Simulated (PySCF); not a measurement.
Question: Write a Z-matrix for Ag(OPMe3)I (`C[P+](C)(C)[O-]->[Ag][I]`) as optimised with PBE0-D3(BJ)/def2-SVP. (Singlet state.)

Answer: 
Z-matrix in Å and degrees, rows numbered from 1:
```
Ag
O   1  2.1618
P   2  1.5277  1  117.24
C   3  1.8058  2  112.47  1   -61.00
C   3  1.8028  2  110.19  1   179.43
C   3  1.8056  2  112.59  1    59.65
H   4  1.0998  3  111.71  2  -177.65
H   4  1.1008  3  108.86  2    61.34
H   4  1.0997  3  108.70  2   -56.55
H   5  1.0994  3  108.61  2    57.70
H   5  1.0993  3  111.56  2   178.71
H   5  1.0994  3  108.80  2   -60.18
H   6  1.1008  3  108.76  2   -60.65
H   6  1.0996  3  108.80  2    57.26
H   6  1.0997  3  111.64  2   178.43
I   1  2.5723  2  169.60  3    -5.61
```

O2 (oxygen bonded to Ag and P) is bent (angle 117.2°). Ag1 (silver bonded to I and O) is bent (angle 169.6°). P3 (phosphorus bonded to 3 C and O) is tetrahedral (angles from 106.7° to 112.6°). All 3 C–P bonds measure 1.803 to 1.806 Å.

Method: PBE0-D3(BJ)/def2-SVP geometry optimisation, gas phase, def2 core potentials past Kr in PySCF.

Whether it is a minimum is left open (no frequencies).

Run time: the PBE0-D3(BJ)/def2-SVP geometry optimisation behind this (16 atoms in its input) took 6.3 min of wall time on one thread of Arm Neoverse N1, with a peak memory of 0.79 GiB. The host was shared with other jobs, which can slow a run.
